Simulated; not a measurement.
One change: `BC(F)BC` becomes `BC(F)F`.

PBE0-D4/def2-TZVP geometries, multiplicity 1. Each molecule was computed in one conformer, which needn't be the lowest.

| property | `BC(F)BC` |
| --- | --- |
| size of the dipole moment (ωB97M-V/def2-TZVPP) / D | 2.23 |
| size of the dipole moment (B3LYP/def2-TZVPP) / D | 2.23 |
| LUMO energy (ωB97M-V/def2-TZVPP) / eV | 0.14 |
| LUMO energy (B3LYP/def2-TZVPP) / eV | -2.02 |
| HOMO energy (ωB97M-V/def2-TZVPP) / eV | -10.86 |
| HOMO energy (B3LYP/def2-TZVPP) / eV | -8.31 |

**Question.** Give the same properties after the change, and the shifts. (Estimate.)

**Answer.** The program gave:
```csv
property,`BC(F)F`,shift
size of the dipole moment (ωB97M-V/def2-TZVPP) / D,1.92,-0.31
size of the dipole moment (B3LYP/def2-TZVPP) / D,1.94,-0.29
LUMO energy (ωB97M-V/def2-TZVPP) / eV,-0.44,-0.58
LUMO energy (B3LYP/def2-TZVPP) / eV,-2.70,-0.68
HOMO energy (ωB97M-V/def2-TZVPP) / eV,-11.46,-0.60
HOMO energy (B3LYP/def2-TZVPP) / eV,-8.86,-0.55
```

With PBE0 the HOMO falls by 0.54 eV and the LUMO falls by 0.65 eV, so the gap narrows by about 0.11 eV. PBE moves the HOMO by -0.38 eV and ωB97M-V by -0.60 eV. Dipoles are sizes alone; their direction can turn.

B3LYP here is the variant with VWN-RPA as its local correlation; programs differ in this.

Positive LUMOs are unbound, so they and the gaps depend on the basis.

Wall-clock times of runs on species here (7 to 12 atoms): PBE0-D4/def2-TZVPP single point (2 runs), 2 to 2.9 s each on 2 to 4 threads; B97M-V/def2-TZVPP single point, 8 s on 2 threads; PBE0-D4/def2-TZVP relaxation (2 runs), 18 to 34 s each on 2 to 4 threads; PBE0-D4/def2-TZVP vibrational analysis, 67 s on 2 threads. The processor was Arm Neoverse V1. The hosts were shared, so the times are rough. The program was a development build.
